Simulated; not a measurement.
Charge is removed step by step from the 6p3/2 level of Cf, starting from [Hg] 5f10 6p(1/2: 2, 3/2: 4) 7s2. All-electron calculation, Dirac Kohn-Sham, PBE, spin-unpolarised, spherical densities, finite nucleus; open shells fill j = l - 1/2 first; Fermi nuclear charge, rms radius 5.84 fm (estimated from 0.836 A^(1/3) + 0.57 fm). Program: a radial shooting solver on a logarithmic mesh with Libxc functionals.

removed (e) = 0: E - E(0) (eV) 0.000; eigenvalue (eV) -21.184; E minus straight line (eV) 0.000
removed (e) = 0.1: E - E(0) (eV) 2.164; eigenvalue (eV) -22.098; E minus straight line (eV) -0.436
removed (e) = 0.2: E - E(0) (eV) 4.420; eigenvalue (eV) -23.032; E minus straight line (eV) -0.779
removed (e) = 0.3: E - E(0) (eV) 6.771; eigenvalue (eV) -23.984; E minus straight line (eV) -1.028
removed (e) = 0.4: E - E(0) (eV) 9.218; eigenvalue (eV) -24.953; E minus straight line (eV) -1.181
removed (e) = 0.5: E - E(0) (eV) 11.762; eigenvalue (eV) -25.937; E minus straight line (eV) -1.237
removed (e) = 0.6: E - E(0) (eV) 14.406; eigenvalue (eV) -26.936; E minus straight line (eV) -1.193
removed (e) = 0.7: E - E(0) (eV) 17.150; eigenvalue (eV) -27.948; E minus straight line (eV) -1.049
removed (e) = 0.8: E - E(0) (eV) 19.996; eigenvalue (eV) -28.972; E minus straight line (eV) -0.803
removed (e) = 0.9: E - E(0) (eV) 22.945; eigenvalue (eV) -30.009; E minus straight line (eV) -0.453
removed (e) = 1: E - E(0) (eV) 25.998; eigenvalue (eV) -31.057; E minus straight line (eV) 0.000

Removing the whole electron costs 25.998 eV by Delta-SCF, against 21.184 eV from minus the eigenvalue at the starting occupation. Slater's transition state (half an electron removed) gives 25.937 eV. Integrating minus the eigenvalue over the occupation (Janak's theorem) gives 25.998 eV. The mean slope of the eigenvalue, de/dn, is 9.87 eV per electron.

Timing: 11 timed runs behind this took 0.23 to 0.24 s of wall time each (median 0.23 s), on one thread (processor not recorded).
